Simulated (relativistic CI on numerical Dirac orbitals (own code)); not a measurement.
Line list: Electric-dipole lines, Fm29+

These numbers are calculated, not measured: Dirac-Coulomb-Breit CI, KLI orbitals optimised for each configuration, QED by a radiative potential, unscaled Slater integrals (own radial code, finite nucleus).

Configurations in the expansion (outside the closed core [Kr] 4d10 4f14): 5s2.5p6.5d3, 5s2.5p6.5d2.5f, 5s2.5p5.5d4, 5s2.5p6.5d2.6s, 5s2.5p6.5d2.5g, 5s.5p6.5d4, 5s2.5p6.5d2.6p, 5s2.5p6.5d.5f.6s, 5s.5p6.5d3.5f, 5s2.5p6.5d.6s.6p, 5s2.5p6.5d.5f2, 5s2.5p6.5f3, 5s2.5p6.5f2.6s, 5s2.5p6.5f2.5g, 5s2.5p6.5f2.6p, 5s2.5p6.5d.6s2, 5s2.5p6.5f.6s2, 5s2.5p6.5g.6s2, 5s2.5p6.6s2.6p, 5s2.5p6.5d.5g2, 5s2.5p6.5f.5g2, 5s2.5p6.5g2.6s, 5s2.5p6.5g3, 5s2.5p6.5g2.6p, 5p6.5d5, 5p5.5d6, 5s2.5p6.5d.5f.6p, 5s2.5p6.5f.6s.6p, 5s2.5p6.5f.5g.6p, 5s2.5p6.5f.6p2. Double excitations out of closed p, d and f shells are left out; levels of such configurations are missing from the list, as are those of other unlisted configurations, and high levels can miss mixing partners. These lack a partner that the ground configuration has and come out too high: 5s.5p6.5d3.5f.

```
λ vac (nm)                     Lower                          Upper   A (s⁻¹)  log gf  S velocity/length
    6.2807    5s2.5p6.5d3 4F_5/2 [2]   5s2.5p6.5d2.5f 2F°_7/2 [182]  8.65e+11    0.61               0.71
    6.2982    5s2.5p6.5d3 4F_3/2 [1]      5s2.5p5.5d4 2F°_5/2 [138]  1.67e+12    0.78               0.73
    6.3107    5s2.5p6.5d3 2G_7/2 [5]   5s2.5p6.5d2.5f 2H°_9/2 [190]  3.01e+12    1.25               0.73
    6.3113    5s2.5p6.5d3 4F_3/2 [1]   5s2.5p6.5d2.5f 2F°_5/2 [136]  2.60e+12    0.97               0.73
    6.3212    5s2.5p6.5d3 4P_3/2 [3]   5s2.5p6.5d2.5f 2D°_3/2 [184]  1.37e+12    0.52               0.76
    6.3298    5s2.5p6.5d3 2H_9/2 [6]  5s2.5p6.5d2.5f 2I°_11/2 [188]  4.31e+12    1.49               0.73
    6.3322    5s2.5p6.5d3 4F_5/2 [2]   5s2.5p6.5d2.5f 4D°_7/2 [179]  1.12e+12    0.73               0.72
    6.3479    5s2.5p6.5d3 4F_5/2 [2]   5s2.5p6.5d2.5f 4G°_5/2 [178]  1.67e+12    0.78               0.74
    6.3735    5s2.5p6.5d3 4P_1/2 [4]   5s2.5p6.5d2.5f 4D°_1/2 [183]  2.99e+12    0.56               0.76
    6.3960    5s2.5p6.5d3 4P_3/2 [3]   5s2.5p6.5d2.5f 4G°_5/2 [178]  8.52e+11    0.50               0.71
    6.4061    5s2.5p6.5d3 4F_3/2 [1]   5s2.5p6.5d2.5f 2D°_3/2 [126]  3.04e+12    0.87               0.77
    6.4292    5s2.5p6.5d3 2G_7/2 [5]   5s2.5p6.5d2.5f 4D°_7/2 [179]  8.05e+11    0.60               0.74
    6.4373    5s2.5p6.5d3 2D_5/2 [7]   5s2.5p6.5d2.5f 2F°_7/2 [195]  1.82e+12    0.96               0.77
    6.4812    5s2.5p6.5d3 2G_7/2 [5]   5s2.5p6.5d2.5f 4G°_9/2 [175]  6.24e+11    0.59               0.71
    6.5290    5s2.5p6.5d3 2D_5/2 [7]   5s2.5p6.5d2.5f 2F°_5/2 [187]  1.21e+12    0.67               0.73
    6.7066    5s2.5p6.5d3 4F_5/2 [2]   5s2.5p6.5d2.5f 2G°_7/2 [153]  6.09e+11    0.52               0.74
    6.8033    5s2.5p6.5d3 2H_9/2 [6]   5s2.5p6.5d2.5f 2G°_9/2 [155]  1.12e+12    0.89               0.72
    7.2342    5s2.5p6.5d3 4F_9/2 [9]  5s2.5p6.5d2.5f 2H°_11/2 [172]  5.10e+11    0.68               0.73
    7.3539  5s2.5p6.5d3 2H_11/2 [13]  5s2.5p6.5d2.5f 2H°_11/2 [172]  8.17e+11    0.90               0.69
    7.4543  5s2.5p6.5d3 2H_11/2 [13]      5s2.5p5.5d4 2G°_9/2 [168]  7.17e+11    0.78               0.66
```

Terms are leading LS components. Brackets give the number of a level in order of energy, since labels repeat. The list gives strong lines, with weight on those to low levels, among the lowest 200 of 2447 levels, so that lines to higher ones, which can be the strongest, are missing. Levels whose partners in the same complex of configurations lie outside the list can be far off, and so can their lines. Rates are taken at the computed energies, electric ones in the length gauge. A velocity-to-length ratio far from 1 marks an uncertain rate.

At this charge energies of transitions that change n are usually good to better than 1 %, and those within a shell (Δn = 0) to a few per cent. Terms inside the open d or f shell come out 10 to 20 % too wide with unscaled integrals.

LS names give the leading component of a level, which can be under half, so a name can repeat, a term be missing and a line seem to break the LS rules.

The calculation behind this took 3.8 s of wall time on one thread of Intel Xeon Platinum 8375C (Ice Lake). The host was shared with other jobs.
